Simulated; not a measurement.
Removal energies from the berkelium ion Bk4+, [Rn] 5f(5/2: 6, 7/2: 1), by Delta-SCF beside the eigenvalue of the level emptied. All-electron calculation, Dirac Kohn-Sham, PBE, spin-unpolarised, spherical densities, finite nucleus; Fermi nuclear charge, rms radius of each element as measured or else 0.836 A^(1/3) + 0.57 fm. Program: a radial shooting solver on a logarithmic mesh with Libxc functionals. Sub-shells are occupied by j as written (lower j first in brackets).

| removed from | final configuration | Delta-SCF (eV) | -eigenvalue (eV) |
|---|---|---|---|
| 5f7/2 | [Rn] 5f(5/2: 6, 7/2: 0) | 54.501 | 46.161 |
| 5f5/2 | [Rn] 5f(5/2: 5, 7/2: 1) | 56.289 | 47.837 |
| 6p3/2 | [Hg] 5f(5/2: 6, 7/2: 1) 6p(1/2: 2, 3/2: 3) | 67.313 | 60.797 |
| 6p1/2 | [Hg] 5f(5/2: 6, 7/2: 1) 6p(1/2: 1, 3/2: 4) | 81.891 | 74.685 |

Timing: 5 timed runs behind this needed 0.19 s of wall time each, on one thread (processor not recorded).
